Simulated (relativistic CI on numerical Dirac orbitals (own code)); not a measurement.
Computed by Dirac-Coulomb-Breit CI, orbitals from a KLI potential per configuration, model QED (radiative potential, 1s self-energy scaled to tabulated hydrogen-like ionisation energies), unscaled Slater integrals (own radial code, finite nucleus).

Configuration list (outside the closed core [Ne]): 3s²3p⁶3d⁵, 3s²3p⁵3d⁶, 3s²3p⁴3d⁷, 3s3p⁶3d⁶, 3p⁶3d⁷, 3s3p⁵3d⁷, 3s²3p⁶3d⁴4s, 3s²3p⁶3d⁴4p, 3s²3p⁴3d⁶4s, 3s²3p⁶3d⁴4d, 3s²3p⁵3d⁵4s, 3s²3p⁴3d⁶4p, 3s²3p⁶3d⁴4f, 3s²3p⁵3d⁵4p, 3s3p⁵3d⁶4s, 3s²3p⁶3d³4s², 3s3p⁵3d⁶4p, 3s²3p⁶3d³4s4p, 3s3p⁶3d⁵4s, 3s²3p⁵3d⁴4s². Levels of other configurations are missing.

At this charge energies of transitions that change n are usually good to better than 1 %, and those within a shell (Δn = 0) to a few per cent.

Outline of the computed level scheme of Es LXXVII. Lowest level of each configuration: 3s²3p⁶3d⁵ ²D5/2 at 0.000 eV; 3s²3p⁵3d⁶ ⁴G°11/2 at 732.087 eV.

Some strong electric-dipole decays among the lowest 45 levels: 3s²3p⁵3d⁶ ²D°5/2 → 3s²3p⁶3d⁵ ²D5/2 (6.6e+12 s⁻¹); 3s²3p⁵3d⁶ ²P°3/2 → 3s²3p⁶3d⁵ ²D5/2 (5.7e+12 s⁻¹); 3s²3p⁵3d⁶ ⁴D°7/2 → 3s²3p⁶3d⁵ ²D5/2 (1.9e+12 s⁻¹); 3s²3p⁵3d⁶ ⁴D°7/2 → 3s²3p⁶3d⁵ ²D5/2 (5.6e+11 s⁻¹); 3s²3p⁵3d⁶ ²P°3/2 → 3s²3p⁶3d⁵ ²D5/2 (8.3e+10 s⁻¹); 3s²3p⁵3d⁶ ²P°1/2 → 3s²3p⁶3d⁵ ⁴D3/2 (4.1e+10 s⁻¹); 3s²3p⁵3d⁶ ²D°5/2 → 3s²3p⁶3d⁵ ⁴G7/2 (3.5e+10 s⁻¹); 3s²3p⁵3d⁶ ⁴G°11/2 → 3s²3p⁶3d⁵ ²H11/2 (3.3e+10 s⁻¹).

LS names give the leading component of a level, which can be under half, so a name can repeat, a term be missing and a line seem to break the LS rules.

Run time: the run behind this took 19 s (wall time) on one thread (processor not recorded).
